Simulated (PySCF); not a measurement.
C$_{9}$H$_{11}$, charge +1, singlet, at a GFN2-xTB geometry (a state made from the parent by changing its charge); PySCF with CCSD(T)/STO-3G.

PySCF was given this input:
```python
from pyscf import gto, scf, cc

mol = gto.M(
    atom='''
C    -0.79934073    2.70015023   -0.40966888
C    -0.41640179    1.40659339   -0.21340944
C    -1.39458688    0.38299316    0.02756603
C    -1.01167587   -0.92325683    0.22600443
C    -1.99528289   -2.01170796    0.47846546
C     0.36250764   -1.22454049    0.18578823
C     1.36247301   -0.26172591   -0.04621793
C     2.79150871   -0.67792023   -0.07039299
C     0.97256782    1.04257523   -0.24385437
H    -1.83930093    2.99061929   -0.38994724
H    -0.07674694    3.48173590   -0.59204349
H    -2.43787190    0.66048195    0.04973633
H    -1.90960154   -2.78164773   -0.28684968
H    -3.01330568   -1.63493882    0.48191826
H    -1.79426237   -2.48581031    1.43798280
H     0.66664538   -2.25190914    0.34166140
H     2.95255257   -1.42686105   -0.84434928
H     3.44830619    0.16551947   -0.25897682
H     3.06789174   -1.13102363    0.88048321
H     1.70507933    1.81487052   -0.42529872
''',
    basis='sto-3g',
    charge=1,
    verbose=4,
)

mf = scf.RHF(mol)
mf.kernel()

mycc = cc.CCSD(mf, frozen=9)
mycc.kernel()
et = mycc.ccsd_t()
print('E(CCSD(T)) = %.10f' % (mycc.e_tot + et))
```

Q: What does PySCF print? Leave out banner, timings and long lists.

A: 
```
PySCF version 2.14.0

[INPUT] verbose = 4
[INPUT] num. atoms = 20
[INPUT] num. electrons = 64
[INPUT] charge = 1
[INPUT] spin (= nelec alpha-beta = 2S) = 0
[INPUT] symmetry False subgroup None
[INPUT] Mole.unit = angstrom
[INPUT] Symbol           X                Y                Z      unit          X                Y                Z       unit  Magmom
[...]
nuclear repulsion = 410.737430388118
number of shells = 38
number of NR pGTOs = 168
number of NR cGTOs = 56
basis = sto-3g
ecp = {}

******** <class 'pyscf.scf.hf.RHF'> ********
method = RHF
initial guess = minao
damping factor = 0
level_shift factor = 0
DIIS = <class 'pyscf.scf.diis.CDIIS'>
diis_start_cycle = 1
diis_space = 8
diis_damp = 0
SCF conv_tol = 1e-09
SCF conv_tol_grad = None
SCF max_cycles = 50
direct_scf = True
direct_scf_tol = 1e-13
Set gradient conv threshold to 3.16228e-05
Initial guess from minao.
init E= -345.66672070676
[...]
cycle= 1 E= -342.754424331191  delta_E= 2.91  |g|= 0.396  |ddm|= 5.75
[...]
cycle= 2 E= -342.820120914558  delta_E= -0.0657  |g|= 0.107  |ddm|= 0.736
[...]
cycle= 3 E= -342.824625073425  delta_E= -0.0045  |g|= 0.0405  |ddm|= 0.222
[...]
cycle= 4 E= -342.825316144603  delta_E= -0.000691  |g|= 0.0106  |ddm|= 0.071
[...]
cycle= 5 E= -342.825385248974  delta_E= -6.91e-05  |g|= 0.0047  |ddm|= 0.0195
[...]
cycle= 6 E= -342.825407869577  delta_E= -2.26e-05  |g|= 0.00199  |ddm|= 0.0134
[...]
cycle= 7 E= -342.825412838024  delta_E= -4.97e-06  |g|= 0.000536  |ddm|= 0.00847
[...]
cycle= 8 E= -342.825413018354  delta_E= -1.8e-07  |g|= 0.000185  |ddm|= 0.00117
[...]
cycle= 9 E= -342.825413058519  delta_E= -4.02e-08  |g|= 6.53e-05  |ddm|= 0.00067
[...]
cycle= 10 E= -342.825413061336  delta_E= -2.82e-09  |g|= 1.82e-05  |ddm|= 0.000185
[...]
cycle= 11 E= -342.825413061538  delta_E= -2.02e-10  |g|= 7.01e-06  |ddm|= 4.27e-05
[...]
Extra cycle  E= -342.825413061561  delta_E= -2.39e-11  |g|= 2.38e-06  |ddm|= 1.22e-05
converged SCF energy = -342.825413061561

******** <class 'pyscf.cc.ccsd.CCSD'> ********
CC2 = 0
CCSD nocc = 23, nmo = 47
frozen orbitals 9
max_cycle = 50
direct = 0
conv_tol = 1e-07
conv_tol_normt = 1e-05
diis_space = 6
diis_start_cycle = 0
diis_start_energy_diff = 1e+09
Init t2, MP2 energy = -343.333460112372  E_corr(MP2) -0.508047050810159
Init E_corr(CCSD) = -0.508047050814906
cycle = 1  E_corr(CCSD) = -0.572528936227089  dE = -0.0644818854  norm(t1,t2) = 0.087026
cycle = 2  E_corr(CCSD) = -0.597834402676283  dE = -0.0253054664  norm(t1,t2) = 0.0362517
cycle = 3  E_corr(CCSD) = -0.609702024374744  dE = -0.0118676217  norm(t1,t2) = 0.0177678
cycle = 4  E_corr(CCSD) = -0.614007850361413  dE = -0.00430582599  norm(t1,t2) = 0.00797982
cycle = 5  E_corr(CCSD) = -0.613758548488668  dE = 0.000249301873  norm(t1,t2) = 0.00252905
cycle = 6  E_corr(CCSD) = -0.613461254295312  dE = 0.000297294193  norm(t1,t2) = 0.000830561
cycle = 7  E_corr(CCSD) = -0.613440552430699  dE = 2.07018646e-05  norm(t1,t2) = 0.000427605
cycle = 8  E_corr(CCSD) = -0.613448140411714  dE = -7.58798101e-06  norm(t1,t2) = 0.000176436
cycle = 9  E_corr(CCSD) = -0.613444204664199  dE = 3.93574751e-06  norm(t1,t2) = 8.75473e-05
cycle = 10  E_corr(CCSD) = -0.613448564967156  dE = -4.36030296e-06  norm(t1,t2) = 3.99405e-05
cycle = 11  E_corr(CCSD) = -0.613450460827614  dE = -1.89586046e-06  norm(t1,t2) = 1.56957e-05
cycle = 12  E_corr(CCSD) = -0.613450446860266  dE = 1.39673479e-08  norm(t1,t2) = 5.94406e-06
CCSD converged
E(CCSD) = -343.4388635084217  E_corr = -0.6134504468602662
CCSD(T) correction = -0.0162429400676203
E(CCSD(T)) = -343.4551064485
```
